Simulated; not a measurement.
Reactions of CH$_{5}$AlOSe, SMILES `C[Se][AlH][OH]`.

Computed with an electronic-structure code on PBE0-D4/def2-TZVP structures; ΔE is electronic, products minus reactants. CCSD(T)/CBS is the MP2 limit (def2-TZVPP, def2-QZVPP) plus CCSD(T) − MP2 in def2-TZVPP, frozen cores. This one scheme is used for every species. def2 core potentials past Kr. For Ga, I, In, Se, W, Zr outer-core shells are correlated without core-valence functions, which leaves a few kJ/mol of doubt a bond. Scalar relativity is left out up to krypton. Each species was taken in one conformer, which may not be the lowest.

```csv
reaction,CCSD/CBS(def2) (kJ/mol),CCSD(T)/CBS(def2) (kJ/mol)
`C[Se][AlH][OH]` + `OBO` → `C[Se]B(O)O` + `[OH][AlH2]`,69,69
`C[Se][AlH][OH]` + `C=CS` → `C=[C](S)[AlH][OH]` + `C[SeH]`,102,101
`C[Se][AlH][OH]` + `ClBCl` → `C[Se]B(Cl)Cl` + `[OH][AlH2]`,52,48
`C[Se][AlH][OH]` + `[CH3][InH][Cl]` → `C[Se][InH][Cl]` + `[CH3][AlH][OH]`,-10,-10
`C[Se][AlH][OH]` + `[O]=[W]([F])([F])([Cl])[Cl]` → `C[Se][AlH][F]` + `[O]=[W]([OH])([F])([Cl])[Cl]`,-27,-26
`C[Se][AlH][OH]` + `B[SeH]` → `[OH][AlH][BH][SeH]` + `C[SeH]`,133,132
`C[Se][AlH][OH]` + `O[BH][AlH2]` → `[OH][AlH][OH]` + `C[Se][BH][AlH2]`,-3,-6
`C[Se][AlH][OH]` + `C[N](C)[Zr]([F])([F])[I]` → `C[Se][Zr]([F])([F])[N](C)C` + `[OH][AlH][I]`,24,23
`C[Se][AlH][OH]` + `[OH][GaH][SeH]` → `C[Se][AlH2]` + `[OH][Ga]([OH])[SeH]`,84,83
`C[Se][AlH][OH]` + `[OH][Al]([Cl])[Cl]` → `C[Se][Al]([Cl])[Cl]` + `[OH][AlH][OH]`,-5,-5
```

Largest T1 diagnostic: 0.021, for `[O]=[W]([OH])([F])([Cl])[Cl]`.

Wall times of runs on species here (4 to 17 atoms): PBE0-D4/def2-TZVPP single point (28 runs), 0.45 to 6.5 s each on 2 to 4 threads, plus one NVIDIA H100 GPU for 2 of the runs; PBE0-D4/def2-TZVP vibrational analysis (23 runs), 11 s to 3.8 min each on 2 to 4 threads, plus one NVIDIA H100 GPU for 2 of the runs. They ran on various AMD EPYC, Arm Neoverse and Intel Xeon processors (where recorded). Some hosts and some GPUs were shared, and the program was a development build.
